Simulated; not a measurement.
Species: Ra51+. Configuration: [Kr] 4d1 (the NIST ground configuration). Method: scalar-relativistic Kohn-Sham, PBEsol, spin-polarised, spherical densities, finite nucleus; open shells are filled with parallel spins first (spin-orbit coupling, left out, can overturn this in heavy ions); Fermi nuclear charge, rms radius 5.7211 fm; computed with a radial shooting solver on a logarithmic mesh with Libxc functionals.

Normalised radial functions P(r) = r R(r), r in bohr:

r,3d down,4d down
0.00092,0.0001,0.0000
0.00116,0.0001,0.0001
0.001475,0.0002,0.0002
0.001875,0.0005,0.0003
0.002384,0.0009,0.0006
0.003006,0.0016,0.0011
0.003821,0.0030,0.0020
0.004858,0.0057,0.0038
0.006176,0.0107,0.0071
0.007851,0.0199,0.0132
0.009901,0.0362,0.0240
0.01259,0.0663,0.0439
0.016,0.1194,0.0789
0.02034,0.2105,0.1386
0.02565,0.3541,0.2319
0.03261,0.5851,0.3796
0.04146,0.9228,0.5896
0.0527,1.3727,0.8539
0.067,1.8978,1.1257
0.08449,2.3819,1.2957
0.1074,2.6999,1.2198
0.1365,2.6669,0.7371
0.1736,2.2218,-0.1630
0.2189,1.5239,-1.1845
0.2783,0.7974,-1.9205
0.3538,0.3003,-1.9358
0.4497,0.0745,-1.3138
0.5717,0.0109,-0.5828
0.721,0.0009,-0.1647
0.9166,0.0000,-0.0242

3d down: eigenvalue -5717.0 eV, 0 radial nodes, <r> = 0.143 bohr, 90 % of the charge inside 0.221 bohr. 4d down (empty): eigenvalue -2815.9 eV, 1 radial node at r = 0.167 bohr, <r> = 0.322 bohr, 90 % of the charge inside 0.468 bohr.

The run behind this took 0.19 s of wall time on one thread (processor not recorded).
